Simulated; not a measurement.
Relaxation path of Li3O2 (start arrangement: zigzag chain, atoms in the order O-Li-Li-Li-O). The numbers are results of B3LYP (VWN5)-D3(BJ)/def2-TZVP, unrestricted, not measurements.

```xyz
5

O     -0.4537     0.0000    -3.9475
Li     0.6806     0.0000    -1.9738
Li    -0.4537     0.0000     0.0000
Li     0.6806     0.0000     1.9738
O     -0.4537     0.0000     3.9475
```
Charge 0, spin multiplicity 2.

Energy above the end point at the optimiser's evaluations (trial steps that it rejected included):

```tsv
evaluation	kcal/mol
1	169.12
2	130.07
4	107.06
5	102.02
6	97.15
8	88.41
9	85.01
10	79.34
12	55.86
13	40.89
14	25.85
16	5.53
17	2.61
18	1.37
20	1.17
21	1.13
23	1.08
24	1.04
25	1.02
27	0.46
28	0.37
29	0.28
31	0.19
32	0.10
33	0.05
35	0.01
36	0.00
37	0.00
39	0.00
40	0.00
```

Distances along the way (Å):

```tsv
evaluation	Li2–Li3	Li3–Li4	O1–Li3	Li3–O5
1	2.28	2.28	3.95	3.95
8	3.07	3.03	3.02	2.94
16	3.05	3.09	1.81	1.74
24	3.24	3.34	1.74	1.73
32	3.38	3.38	1.75	1.75
40	3.39	3.39	1.75	1.75
```

Outcome: the atoms rearrange to a network that is a linear chain Li–O–Li–O–Li; minimum (D∞h). This linear structure has bending modes that are not degenerate, as happens for one component of a Π or Δ state; one real determinant describes such a state only in part. The multiplicity was held at 2; other spin states were not compared, and one may lie lower. Another start of this set ends 40.7 kcal/mol lower at this level (three-dimensional, 6 bonds (3 Li with 2 neighbours, 2 O with 3 neighbours); D3h). <S²> = 0.78.
